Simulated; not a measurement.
The table gives one normalised radial function P(r) = r R(r) (large component) of Sg11+ in [Rn] 5f9 (r in bohr). Method: Dirac Kohn-Sham, BLYP, spin-unpolarised, spherical densities, finite nucleus; open shells fill j = l - 1/2 first; Fermi nuclear charge, rms radius 5.97 fm (estimated from 0.836 A^(1/3) + 0.57 fm); computed with a radial shooting solver on a logarithmic mesh with Libxc functionals.

| r | P |
|---|---|
| 0.0009653 | 0.0000 |
| 0.001287 | 0.0000 |
| 0.001703 | 0.0000 |
| 0.002272 | 0.0000 |
| 0.00303 | 0.0000 |
| 0.004009 | 0.0000 |
| 0.005348 | 0.0000 |
| 0.007132 | 0.0001 |
| 0.009437 | 0.0003 |
| 0.01259 | 0.0008 |
| 0.01679 | 0.0023 |
| 0.02221 | 0.0060 |
| 0.02963 | 0.0156 |
| 0.03951 | 0.0383 |
| 0.05228 | 0.0858 |
| 0.06973 | 0.1798 |
| 0.093 | 0.3354 |
| 0.1231 | 0.5311 |
| 0.1641 | 0.6946 |
| 0.2172 | 0.6652 |
| 0.2896 | 0.2996 |
| 0.3863 | -0.3615 |
| 0.5111 | -0.9933 |
| 0.6817 | -1.2639 |
| 0.9093 | -1.0588 |
| 1.203 | -0.6311 |
| 1.605 | -0.2496 |
| 2.14 | -0.0596 |
| 2.832 | -0.0078 |
| 3.777 | -0.0004 |

Which n and l does it have? It may be an empty orbital.

Answer. n = 5, l = 3: the number of nodes gives n - l - 1 = 1, the rise at small r points to l (this Dirac orbital starts outside the nucleus as r^gamma with gamma = sqrt((l + 1)^2 - (Z/c)^2) = 3.92; the j = 7/2 orbital of l + 1 starts with the same power, but with a smaller coefficient, and then steepens), and the extent must fit the shell. The curve is that of 5f7/2; the two j differ most near the nucleus, where j = l - 1/2 has the larger amplitude, and in heavy atoms j = l - 1/2 is also the more compact. 5f7/2: eigenvalue -213.46 eV, 1 radial node at r = 0.333 bohr, <r> = 0.784 bohr, 90 % of the charge inside 1.17 bohr.

The calculation behind this needed 0.19 s on one thread (processor not recorded).
